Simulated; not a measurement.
Reaction (cleavage of the Ga–B bond): `C[B](N)[GaH2]` + `PS` → `S[PH][GaH2]` + `CBN`

Calculated with an electronic-structure code (gas phase, PBE0-D4/def2-TZVP geometries, no zero-point term in ΔE). CCSD(T)/CBS is the MP2 limit (def2-TZVPP, def2-QZVPP) plus CCSD(T) − MP2 in def2-TZVPP, frozen cores. This one scheme is used for every species. Functionals use def2-TZVPP. B3LYP here is the variant with VWN-RPA as its local correlation; programs differ in this. HSE06 is defined as in plane-wave codes. For Ga outer-core shells are correlated without core-valence functions, which leaves a few kJ/mol of doubt a bond. Scalar relativity is left out up to krypton. Each species was taken in one conformer, which may not be the lowest. Close contacts that the SMILES don't draw, and that count in the energies: Ga···S 2.53 Å in `S[PH][GaH2]`.

(1) Is it downhill or uphill in electronic energy at CCSD(T)/CBS, and by how much? (Best estimate.)

(2) What do these levels give: PBE-D4, BLYP-D4, r2SCAN-D4, B3LYP-D4, HSE06-D4, PBE? (Best estimate.)

Largest T1 diagnostic among the species: 0.014.

## Answers

(1) The program gave: Downhill: ΔE = -87.0 kJ/mol.

(2) The calculation gave: PBE-D4 -88.6, BLYP-D4 -80.6, r2SCAN-D4 -93.0, B3LYP-D4 -81.2, HSE06-D4 -88.1, PBE -86.8 kJ/mol.

In def2-TZVPP, CCSD(T) changes the Hartree–Fock value by −17.0 kJ/mol (the triples alone add −4.9 kJ/mol) and MP2 changes it by −23.3 kJ/mol. Leaving LDA and LC-ωPBE aside and taking each functional with its dispersion term where it has one, the values, not all of them listed here, spread over 15.0 kJ/mol, from r2SCAN-D4 to CAM-B3LYP-D4. LDA lies −11.0 kJ/mol from PBE without D4. The D4 term adds −3.2 kJ/mol with B3LYP and −1.4 kJ/mol with PBE0; it sums over pairs of atoms, weighted by their polarisabilities, and B3LYP, whose exchange is more repulsive, gets the larger term.

Wall times of runs on species here (5 to 11 atoms): LC-wPBE/def2-TZVPP single point (3 runs), 1.1 to 5 s each; PBE0-D4/def2-TZVPP single point (4 runs), 1.1 to 5.5 s each; HSE06-D4/def2-TZVPP single point, 2.2 s; r2SCAN-D4/def2-TZVPP single point (4 runs), 2.2 to 7.5 s each; CCSD(T)/def2-TZVPP single point (4 runs), 4.2 s to 6.2 min each; PBE0-D4/def2-TZVP vibrational analysis (4 runs), 20 s to 5.3 min each. They ran on 2 threads of various AMD EPYC, Arm Neoverse and Intel Xeon processors (where recorded). Some hosts were shared, and the program was a development build.
